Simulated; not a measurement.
Wavefunction ladder for CH8BNSi, SMILES `BN[SiH2]C`

```xyz
12

B    -2.034   -0.691    0.490
N    -0.647   -0.861    0.494
Si    0.564    0.401    0.538
C     1.421    0.593   -1.106
H    -2.752   -1.650    0.439
H    -2.483    0.420    0.535
H    -0.309   -1.813    0.455
H     1.572    0.045    1.575
H    -0.134    1.650    0.925
H     2.186    1.372   -1.051
H     1.910   -0.337   -1.407
H     0.707    0.870   -1.885
```

Total charge 0; spin multiplicity 1. Geometry: relaxed with PBE0-D4/def2-TZVP. It is one conformer, not always the lowest. Frozen core, restricted reference. CBS rows extrapolate triple and quadruple zeta.

```json
{"basis": "def2-SVP", "HF (Eh)": "-410.47783", "MP2 corr.": "-0.50259"}
{"basis": "def2-TZVPP", "HF (Eh)": "-410.72112", "MP2 corr.": "-0.62137"}
{"basis": "def2-QZVPP", "HF (Eh)": "-410.73652", "MP2 corr.": "-0.66327"}
{"basis": "cc-pV(D+d)Z", "HF (Eh)": "-410.66799", "MP2 corr.": "-0.50467"}
{"basis": "cc-pV(T+d)Z", "HF (Eh)": "-410.72278", "MP2 corr.": "-0.62236"}
{"basis": "cc-pV(Q+d)Z", "HF (Eh)": "-410.73493", "MP2 corr.": "-0.66402"}
```

Task: Estimate the CCSD correlation energy and the (T) correction in each basis where they were run (hartree).

Result: 
```tsv
basis	CCSD corr.	(T)
def2-SVP	-0.55987	-0.01522
def2-TZVPP	-0.67205	-0.02466
def2-QZVPP	-0.70600	-0.02730
CBS(def2)	-0.73115	-0.02926
cc-pV(D+d)Z	-0.56333	-0.01524
cc-pV(T+d)Z	-0.67264	-0.02478
cc-pV(Q+d)Z	-0.70666	-0.02732
CBS(cc)	-0.73088	-0.02913
```

Wall-clock times of runs on this molecule (12 atoms): PBE0-D4/def2-SVP single point, 2.3 s on 2 threads; PBE0-D4/def2-TZVPP single point, 5 s on 2 threads; PBE0-D4/def2-QZVPP single point, 5.5 s on one NVIDIA H100 GPU, with 2 threads; PBE0-D4/def2-TZVP relaxation, 37 s on 2 threads; PBE0-D4/def2-TZVP vibrational analysis, 3.8 min on 2 threads. The processor wasn't recorded. Some GPUs were shared with other jobs. The program was a development build.
